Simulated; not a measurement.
Question: Predict a relaxed structure of cis-Ti(OMe)2(fmdMe)2 (C8H20N4O2Ti), charge 0, singlet, at PBE-D4/def2-SVP.

Answer: 
```
atom    x (Å)    y (Å)    z (Å)
 Ti1  -0.3407   0.5926  -0.0900
  O2  -0.5527   0.6531  -1.8832
  C3  -0.4746  -0.1017  -3.0471
  H4   0.0680   0.4587  -3.8439
  H5  -1.4905  -0.3393  -3.4430
  H6   0.0686  -1.0609  -2.8776
  O7  -1.0676   2.1861   0.3239
  C8  -1.6077   3.2859  -0.3431
  H9  -1.6582   3.1000  -1.4426
 H10  -0.9933   4.1995  -0.1677
 H11  -2.6373   3.5016   0.0243
 N12   1.2520  -1.0405  -0.4060
 C13   1.5572  -2.4343  -0.5203
 C14   2.1382  -0.1509  -0.0230
 N15   1.6510   1.0750   0.2029
 C16   2.4502   2.1876   0.6308
 H17   1.0106  -3.0342   0.2461
 H18   2.6456  -2.6491  -0.3920
 H19   1.2487  -2.8428  -1.5093
 H20   3.2233  -0.3899   0.1362
 H21   2.4611   3.0063  -0.1244
 H22   3.5084   1.8884   0.8143
 H23   2.0558   2.6274   1.5733
 N24  -1.7860  -0.9179   0.2241
 C25  -2.7204  -1.7474  -0.4797
 C26  -1.3030  -1.2063   1.4294
 N27  -0.3784  -0.3649   1.8549
 C28   0.3958  -0.5670   3.0410
 H29  -3.6142  -1.1707  -0.8052
 H30  -3.0774  -2.5952   0.1500
 H31  -2.2707  -2.1851  -1.3998
 H32  -1.6372  -2.1014   2.0163
 H33   1.4655  -0.7655   2.7945
 H34   0.0270  -1.4307   3.6426
 H35   0.3828   0.3335   3.6934
```
The metal has 6 neighbours: O 1.81 Å, O 1.80 Å, N 2.30 Å, N 2.07 Å, N 2.11 Å, N 2.17 Å. This is one stationary point.

Run time: the PBE-D4/def2-SVP relaxation behind this (35 atoms in its input) needed 47 s of wall time on one NVIDIA H100 GPU, with 2 threads of AMD EPYC 7R13. Launch command: `dft run in.yaml --threads 2 --pin off --events-out ev --progress --plain --max-ram 31744MiB --backend cuda --devices 0, --max-vram 18GiB`. The host and GPU were shared with other jobs. The program was a development build.
